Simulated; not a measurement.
Isolated molecules relaxed with PBE0-D4/def2-TZVP; ΔE leaves out vibrations. CCSD(T)/CBS is the MP2 limit (def2-TZVPP, def2-QZVPP) plus CCSD(T) − MP2 in def2-TZVPP, frozen cores. DFT in def2-TZVPP. B3LYP here is the variant with VWN-RPA as its local correlation; programs differ in this. HSE06 is defined as in plane-wave codes. For Ge outer-core shells are correlated without core-valence functions, which leaves a few kJ/mol of doubt a bond. Scalar relativity is left out up to krypton. One conformer a species, not always the lowest.

`[CH3][Ge]([F])([SiH3])[Cl]` + `CB(O)F` → `[CH3][Ge]([F])([F])[Cl]` + `CB(O)[SiH3]`  (redistribution)

```csv
level,ΔE (kJ/mol),difference from CCSD(T)/CBS
LDA (SPW92),127.8,4.8
PBE-D4,121.2,-1.8
revPBE-D4,117.1,-5.9
BLYP-D4,123.0,0.0
r2SCAN-D4,122.1,-0.9
B97M-V,118.8,-4.2
PBE0-D4,124.9,1.9
B3LYP-D4,126.6,3.6
r2SCAN0-D4,126.2,3.2
HSE06-D4,125.1,2.1
BHLYP-D4,130.6,7.6
CAM-B3LYP-D4,125.7,2.7
ωB97X-V,118.2,-4.8
ωB97M-V,124.0,1.0
B2PLYP,123.2,0.2
PBE-QIDH,123.7,0.7
revPBE,118.3,-4.7
BLYP,122.6,-0.4
r2SCAN,121.9,-1.1
PBE0,124.2,1.2
B3LYP,125.7,2.7
r2SCANh,123.5,0.5
r2SCAN0,125.8,2.8
HSE06,124.3,1.3
BHLYP,128.4,5.4
CAM-B3LYP,124.7,1.7
RPA@PBE/def2-TZVPP,116.5,-6.5
HF/def2-SVP,139.8,16.8
MP2/def2-SVP,125.3,2.3
CCSD/def2-SVP,126.0,3.0
CCSD(T)/def2-SVP,124.6,1.6
MP2/def2-TZVPP,121.7,-1.3
SCS-MP2/def2-TZVPP,118.9,-4.1
CCSD(T)/def2-TZVPP,120.1,-2.9
HF/def2-QZVPP,124.6,1.6
MP2/def2-QZVPP,122.7,-0.3
SCS-MP2/def2-QZVPP,119.4,-3.6
HF/CBS(def2),124.3,1.3
MP2/CBS(def2),124.7,1.7
CCSD/CBS(def2),124.8,1.8
CCSD(T)/CBS,123.0,0
```

Largest T1 diagnostic among the species: 0.013.

In def2-TZVPP, CCSD(T) changes the Hartree–Fock value by −6.7 kJ/mol (the triples alone add −1.8 kJ/mol) and MP2 changes it by −5.0 kJ/mol. From PBE to PBE0 (25 % exact exchange), in def2-TZVPP and without D4, ΔE moves by +3.6 kJ/mol. Leaving LDA and LC-ωPBE aside and taking each functional with its dispersion term where it has one, the values spread over 13.5 kJ/mol, from revPBE-D4 to BHLYP-D4. LDA lies +7.1 kJ/mol from PBE without D4.

CCSD(T)/CBS has its own doubt, a few kJ/mol and more with outer-core shells, so smaller differences from it don't rank the levels.

Wall times of runs on species here (8 to 11 atoms): revPBE-D4/def2-TZVPP single point (4 runs), 1.4 to 2.8 s each on 2 to 4 threads, plus one NVIDIA H100 GPU for one of the runs; BHLYP-D4/def2-TZVPP single point (4 runs), 1.8 to 7.5 s each on 2 to 4 threads, plus one NVIDIA H100 GPU for one of the runs; wB97X-V/def2-TZVPP single point (4 runs), 2.2 to 12 s each on 2 to 4 threads, plus one NVIDIA H100 GPU for one of the runs; CCSD(T)/def2-TZVPP single point (4 runs), 3.7 s to 4.9 min each on 2 to 4 threads, plus one NVIDIA H100 GPU for one of the runs. They ran on AMD EPYC 7R13 or Intel Xeon Platinum 8259CL (where recorded). Some hosts and some GPUs were shared with other jobs. The program was a development build.
